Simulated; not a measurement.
Values are calculated unless marked as measured or tabulated.
All-electron atom: Ar6+ in [Ne] 3s2.

Code: a radial shooting solver on a logarithmic mesh with Libxc functionals. Model: non-relativistic Kohn-Sham, LDA (Slater exchange, Perdew-Zunger correlation), spin-polarised, spherical densities, point nucleus.

Energy parts (eV):
| part | energy |
|---|---|
| total | -14001.729 |
| kinetic | 13981.049 |
| electron-nucleus | -31970.474 |
| Hartree | 4697.462 |
| exchange-correlation | -709.765 |

Orbitals (lengths in bohr, moments of r in powers of bohr; <r^-3> diverges for s and p1/2; r(90%) holds 90 % of the orbital's charge):
orbital,occ.,eigenvalue (eV),r(90%),<r^2>,<r^4>,<r^-3>
1s,2,-3215.773,0.154,0.01003,0.0002581,-
2s,2,-406.2142,0.646,0.2037,0.07367,-
2p,6,-343.0784,0.618,0.1732,0.06253,126.9
3s,2,-115.7588,1.74,1.609,3.889,-

The highest occupied level is 3s at -115.76 eV. The density falls to 0.001 e/bohr^3 at r = 2.39 bohr. Summed over all electrons, <r^2> = 4.684 bohr^2, which gives a Langevin (diamagnetic) susceptibility term of -3.71 x 10^-6 cm^3/mol. For comparison, the ionisation energy in NIST's Atomic Spectra Database is 124.4 eV (semi-empirical). In exact Kohn-Sham theory the highest level is minus the ionisation energy, but local and semilocal functionals leave it too shallow, through self-interaction and a potential that decays too fast; potentials with the right tail come closer. The electron density at the nucleus is 3840 e/bohr^3.

Timing: the calculation behind this took 0.07 s of wall time on one thread (processor not recorded).
